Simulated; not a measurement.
Reactions of `CC1=NCO1`.

Program: an electronic-structure code. Geometries: PBE0-D4/def2-TZVP. ΔE: electronic, gas phase. CCSD(T)/CBS adds triple-zeta CCSD(T) − MP2 to the extrapolated MP2 energy (def2 sets, frozen cores). Functionals use def2-TZVPP. Elements past krypton have def2 core potentials. For Nb outer-core shells are correlated without core-valence functions, which leaves a few kJ/mol of doubt a bond. One conformer a species, not always the lowest.

```
                                                                            reaction  r2SCAN-D4 (kJ/mol)
                                                             `CC1=NCO1` → `CC(O)C#N`                 -54
`CC1=NCO1` + `[CH3][Nb](=[NH])([NH2])[F]` → `C[N]=[Nb]([CH3])([NH2])[F]` + `C1=NCO1`                  52
                                   `CC1=NCO1` + dimethylamine → `CN(C)C` + `C1=NCO1`                  57
                                                            `CC1=NCO1` → `CC(=N)C=O`                 -42
```

Q: Give the CCSD(T)/CBS values in the same order. (Estimate.)

A: Computed: -77, 49, 53, -48 kJ/mol.

Largest T1 diagnostic: 0.020, for `[CH3][Nb](=[NH])([NH2])[F]`.

Wall times of runs on species here: PBE0-D4/def2-TZVP vibrational analysis (8 runs), 62 s to 3.1 min each. They ran on 2 to 4 threads of various Arm Neoverse and Intel Xeon processors (where recorded), plus one NVIDIA H100 GPU for one of the runs. Some shared hosts and GPUs; development build.
